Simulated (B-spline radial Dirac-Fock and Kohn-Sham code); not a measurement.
# Binding energies of Cf at several levels of theory

System: the free californium atom in the configuration [Rn] 5f9 6d1 7s2 (an excited configuration).

The density-functional columns are spherical, spin-unpolarised Dirac-Kohn-Sham results without Breit or QED terms: −ε is minus the orbital energy of the initial state and ΔSCF the difference of two total energies. The reference in the last column comes from Dirac-Fock (average of configuration) total-energy differences with a finite nucleus, the Breit interaction including its frequency dependence, and self-energy and vacuum-polarisation corrections. All numbers are from a radial finite-basis atomic code, in eV; a selection of levels is shown. The Kohn-Sham columns are given as differences from the reference. For the 1s level of heavy atoms much of the gap between ΔSCF and the reference is the Breit and QED part, -921.6 eV here; for other levels the error of the functional can be larger.

```tsv
level	LDA −ε − DF	LDA ΔSCF − DF	Dirac-Fock
1s	+69.7	+925.3	134945.2
2s	-182.7	-18.3	26029.8
2p1/2	-96.2	+122.7	25118.0
2p3/2	-154.4	+6.9	19915.9
3s	-121.5	-73.6	6779.1
3p1/2	-93.6	-40.8	6364.9
3p3/2	-97.2	-53.8	5136.7
3d3/2	-71.6	-18.2	4496.7
3d5/2	-75.3	-24.9	4259.9
4s	-72.3	-52.4	1831.6
4p1/2	-60.4	-40.4	1640.6
4p3/2	-58.9	-41.4	1307.5
4d3/2	-43.3	-25.4	1006.6
4d5/2	-43.0	-25.8	946.8
4f5/2	-21.2	-2.9	548.8
4f7/2	-21.7	-3.6	532.9
5s	-27.4	-18.1	432.2
5p1/2	-21.3	-12.3	352.8
5p3/2	-23.0	-14.8	269.5
5d3/2	-12.4	-4.7	150.9
5d5/2	-12.4	-5.0	138.4
5f	-3.1	+2.8	11.36
6s	-8.4	-2.8	68.12
6p1/2	-4.4	+0.8	42.22
6p3/2	-4.0	+0.7	28.20
6d	-2.1	+1.1	4.17
7s	-0.9	+1.8	5.78
```

Values without a named source are computed, but for edge energies of neutral atoms, which are taken from tables.
